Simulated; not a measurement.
The gradient vanishes at this geometry of [WF6]+.

```xyz
7

W      0.1736     0.1007    -0.1049
F      1.0965    -0.5887    -1.4894
F     -1.2327     0.1205     1.3087
F     -1.0705     0.8375    -1.2180
F     -1.0637    -1.4521     0.0787
F      0.8487     1.7170     0.3143
F      1.2480    -0.7349     1.1106
```
Charge +1, spin multiplicity 2.

### Question
Minimum or saddle, according to PBE/def2-TZVP with def2 ECPs, unrestricted?

### Answer
Minimum. Vibrational wavenumbers (cm⁻¹): 44, 136, 155, 167, 211, 228, 290, 292, 324, 360, 565, 726 (the lowest ones). No other multiplicity that converged ends lower. At this point <S²> = 0.76. Spin–orbit coupling is left out, which matters for heavy atoms.
